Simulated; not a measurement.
Cu(CNMe)(OH) (C2H4CuNO), relaxed as a singlet with RKS PBE0-D4/def2-SVP, starting from the GFN2-xTB geometry. Force threshold 0.02 eV/Å.

Another isomer (singlet) lies 0.50 eV lower at PBE0-D4/def2-TZVP; other spin states weren't run for this one.

Start:

```
atom   x (Å)   y (Å)   z (Å)
  C1   0.026  -0.376   0.030
  C2  -0.491   2.057  -0.551
 Cu3   0.390  -2.033   0.438
  N4  -0.212   0.734  -0.236
  O5   0.681  -3.678   0.765
  H6  -1.281   2.093  -1.303
  H7   0.407   2.537  -0.945
  H8  -0.820   2.584   0.347
  H9   1.299  -3.918   1.455
```

| step | energy (eV) | largest force component (eV/Å) | SCF passes |
| --- | --- | --- | --- |
| 1 | -50292.9106 | 1.682 | 30 |
| 2 | -50292.9786 | 0.966 | 36 |
| 3 | -50293.0100 | 0.183 | 35 |
| 4 | -50293.0140 | 0.217 | 36 |
| 5 | -50293.0158 | 0.055 | 36 |
| 6 | -50293.0159 | 0.021 | 28 |
| 7 | -50293.0159 | 0.008 | 28 |

Force components are those of the run's own axes.

End:

Cartesian coordinates in Å:
```
C 0.0085 -0.3708 0.0107
C -0.4941 2.0883 -0.5546
Cu 0.3758 -2.0886 0.4232
N -0.2187 0.7462 -0.2447
O 0.6977 -3.7981 0.7853
H -1.2894 2.1432 -1.3124
H 0.4086 2.5776 -0.9493
H -0.8243 2.6238 0.3477
H 1.3358 -3.9216 1.4941
```

By distances, no bond broke or formed. The bond that changes most is Cu3–O5, from 1.70 to 1.78 Å (atoms count from 1).

No frequencies were taken in this run, so the end may be a saddle point.

It took 15 s on 2 threads of Intel Xeon 6975P-C on a shared host.
